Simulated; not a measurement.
Consider the ligand exchange at the Si–C bond: `NC(F)[SiH2]O` + `[SH][GeH3]` → `O[SiH2][S][GeH3]` + `NCF`.

Computed with an electronic-structure code on PBE0-D4/def2-TZVP structures; ΔE is electronic, products minus reactants. CCSD(T)/CBS adds triple-zeta CCSD(T) − MP2 to the extrapolated MP2 energy (def2 sets, frozen cores). For Ge outer-core shells are correlated without core-valence functions, which leaves a few kJ/mol of doubt a bond. Scalar relativity is left out up to krypton. Each species was taken in one conformer, which may not be the lowest.

```
           species  CCSD(T)/CBS(def2) energy (Eh)
    `NC(F)[SiH2]O`                     -560.44753
      `[SH][GeH3]`                    -2476.30083
`O[SiH2][S][GeH3]`                    -2841.83790
             `NCF`                     -194.94856
```

Q: Work out ΔE.

A: ΔE = (-2841.83790) + (-194.94856) − (-560.44753) − (-2476.30083) = -0.03810 Eh = -23.9 kcal/mol.

Largest T1 diagnostic among the species: 0.012.

The D4 term adds −0.9 kcal/mol with B3LYP and −0.5 kcal/mol with PBE0; it sums over pairs of atoms, weighted by their polarisabilities, and B3LYP, whose exchange is more repulsive, gets the larger term. From PBE to PBE0 (25 % exact exchange), in def2-TZVPP and without D4, ΔE moves by −1.1 kcal/mol.

B3LYP here is the variant with VWN-RPA as its local correlation; programs differ in this.

Wall times of runs on species here (6 to 11 atoms): PBE0-D4/def2-TZVPP single point (4 runs), 1.1 to 2.7 s each on 2 to 4 threads; PBE0-D4/def2-TZVP vibrational analysis (2 runs), 32 to 33 s each on 2 threads. They ran on various AMD EPYC and Arm Neoverse processors (where recorded). Some hosts were shared, and the program was a development build.
